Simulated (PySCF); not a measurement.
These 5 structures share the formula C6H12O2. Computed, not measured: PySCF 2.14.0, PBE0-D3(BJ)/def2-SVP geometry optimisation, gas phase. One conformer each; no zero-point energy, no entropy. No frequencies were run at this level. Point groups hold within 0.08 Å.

Question: Rank from lowest to highest electronic energy at this level (kcal/mol).
A. `[CH3:1][CH2:2][CH2:3][CH2:4][O:5][C:6]([CH3:7])=[O:8]` with C1–C2–C3–C4 64°, C2–C3–C4–O5 173°, C3–C4–O5–C6 86°, C4–O5–C6–C7 178°
B. `[CH3:1][C:2](=[O:3])[O:4][CH2:5][CH:6]([CH3:7])[CH3:8]` with C1–C2–O4–C5 -178°, C2–O4–C5–C6 85°, O4–C5–C6–C7 58°
C. `[CH3:1][CH2:2][CH2:3][CH2:4][C:5](=[O:6])[O:7][CH3:8]` with C1–C2–C3–C4 180°, C2–C3–C4–C5 69°, C3–C4–C5–O6 16°, C4–C5–O7–C8 -178°
D. `[CH3:1][CH:2]([CH3:3])[C@H:4]([CH3:5])[C:6](=[O:7])[OH:8]` with C1–C2–C4–C5 -172°, C2–C4–C6–O7 86°, C4–C6–O8–H 178°
E. `[CH3:1][C:2](=[O:3])[CH2:4][C:5]([CH3:6])([CH3:7])[OH:8]` with C1–C2–C4–C5 155°, C2–C4–C5–C6 174°, C4–C5–O8–H -52° (diacetone alcohol)

Answer: D (0.0), B (6.9), A (9.2), C (10.4), E (15.0).

As drawn, the lowest has a C(=O)–O unit, which the highest lacks. Neighbours under 2.5 kcal/mol apart (CC(=O)OCC(C)C and CCCCOC(C)=O; CCCCOC(C)=O and CCCCC(=O)OC) can change places with a better method, another conformer or zero-point energy.

| SMILES | E (Eh) | E rel (kcal/mol) | dipole (D) | point group | A, B, C (MHz) |
| --- | --- | --- | --- | --- | --- |
| CC(C)[C@H](C)C(=O)O | -385.63210 | 0.0 | 1.47 | C1 | 2354, 1777, 1440 |
| CC(=O)OCC(C)C | -385.62104 | 6.9 | 1.67 | C1 | 3994, 1132, 1010 |
| CCCCOC(C)=O | -385.61741 | 9.2 | 1.61 | C1 | 5103, 915.2, 844.2 |
| CCCCC(=O)OC | -385.61559 | 10.4 | 1.59 | C1 | 5134, 902.6, 848.3 |
| CC(=O)CC(C)(C)O | -385.60814 | 15.0 | 3.67 | C1 | 3500, 1332, 1233 |

As an exercise, what shares would exp(−E/RT) give at 1000 K from these electronic energies alone (no entropy, no degeneracies)?

RT = 1.987 kcal/mol: CC(C)[C@H](C)C(=O)O 95.6 %, CC(=O)OCC(C)C 2.9 %, CCCCOC(C)=O 0.9 %, CCCCC(=O)OC 0.5 %, CC(=O)CC(C)(C)O under 0.1 %.

Run times: 5 timed runs behind this (PBE0-D3(BJ)/def2-SVP geometry optimisation; inputs of 20 atoms) took 59 s to 3.7 min of wall time each (median 1.9 min), on one thread (processor not recorded).
